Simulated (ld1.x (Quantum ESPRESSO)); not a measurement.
**Pseudopotential generation for Cm: ultrasoft, LDA (PZ), scalar-relativistic.**

```json
{
  "Element": "Cm",
  "Generator": "ld1.x (Quantum ESPRESSO) 7.5",
  "Type": "ultrasoft",
  "Functional": "LDA (PZ)",
  "Relativity": "scalar-relativistic",
  "Frozen core": "[Xe] 4f14 5d10",
  "Valence charge": "18",
  "Reference configuration": "5f7 6s2 6p6 6d1 7s2 7p0",
  "Partial waves": "6s (bound): rcut 2.10, rcutus 2.55 bohr; 7s (bound): rcut 2.10, rcutus 2.55 bohr; 6p (bound): rcut 2.45, rcutus 2.90 bohr; 7p (bound, empty): rcut 2.45, rcutus 2.90 bohr; 6d (bound): rcut 3.15, rcutus 3.40 bohr; 6d channel at 2.65 Ry: rcut 3.15, rcutus 3.40 bohr; 5f (bound): rcut 1.25, rcutus 1.50 bohr; 5f channel at 1 Ry: rcut 1.25, rcutus 1.50 bohr",
  "Local potential": "all-electron potential smoothed inside 2.85 bohr (lloc = -1)",
  "Core correction": "a·sin(br)/r model core, default radius (core density twice the valence density)",
  "Augmentation charge": "PSQ, radius 1.15 bohr"
}
```

All-electron outer shells of the reference configuration (LDA (PZ), scalar-relativistic, ld1.x):

```csv
shell,level (eV),outermost node (bohr),outermost maximum (bohr)
5p,-247.42,0.38,0.65
5d,-121.03,0.40,0.73
6s,-56.28,0.71,1.23
6p,-26.10,0.82,1.49
5f,-6.92,0.40,0.91
7s,-4.71,1.60,3.23
6d,-2.18,0.98,2.25
7p,-1.18,2.06,4.76
```

Problem. Does this generation succeed?

Solution. No. ld1.x (Quantum ESPRESSO) 7.5 stopped with "find_q: problem finding q": no Bessel wave vectors were found that match the logarithmic derivative at the chosen radius.

The calculation behind this lasted 0.26 s of wall time on one thread (processor not recorded).
